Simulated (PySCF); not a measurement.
Species: Mo(SMe2)(CO)5, C7H6MoO5S (singlet state).
Bonds: Mo1–S2, Mo1–C11, Mo1–C13, Mo1–C15, Mo1–C17, Mo1–C19, S2–C3, S2–C4, C11–O12, C13–O14, C15–O16, C17–O18, C19–O20. Hydrogens: H5, H6, H7 on C3; H8, H9, H10 on C4.

The closed-shell ground state was solved at several levels (PySCF, density fitting, gas phase). Isolated species at its PBE0-D3(BJ)/def2-SVP geometry, gas phase. Atoms past krypton carry effective core potentials; spin–orbit coupling is left out.

| level | basis functions | HOMO (eV) | LUMO (eV) | gap (eV) | dipole (D) |
| --- | --- | --- | --- | --- | --- |
| CAM-B3LYP/def2-SVPD | 364 | -7.46 | -0.85 | 6.61 | 5.53 |
| PBE0/pcSseg-1 (def2-TZVP on Mo) | 298 | -6.45 | -1.83 | 4.62 | 5.52 |

Task: Estimate the row for wB97X-D/pcSseg-1 (def2-TZVP on Mo), a basis of 298 functions; the other rows only guide the guess.

Result: HOMO -8.00 eV, LUMO -0.18 eV, gap 7.82 eV, dipole 5.58 D.

Task: Over all these levels, which gives the widest orbital gap and which the narrowest?

Result: wB97X-D/pcSseg-1 (def2-TZVP on Mo) (range-separated hybrid) has the widest, 7.82 eV, and PBE0/pcSseg-1 (def2-TZVP on Mo) (global hybrid, 25 % exact exchange) the narrowest, 4.62 eV. The two share the basis. From the narrowest to the widest the HOMO moves by -1.55 eV and the LUMO by +1.65 eV.

Task: How far do the dipole and the HOMO energy spread over the levels?

Result: The dipole runs from 5.52 to 5.58 D (mean 5.55 D) and the HOMO from -8.00 to -6.45 eV.

Wall times with 20 atoms in the input: PBE0/pcSseg-1 Mo:def2-TZVP NMR shielding, 2.9 min; wB97X-D/pcSseg-1 Mo:def2-TZVP NMR shielding, 3 min; TDDFT CAM-B3LYP/def2-SVPD, 5.4 min. They ran on 2 threads of Intel Xeon Platinum 8259CL. This isn't a like-for-like benchmark. The hosts were shared with other jobs.
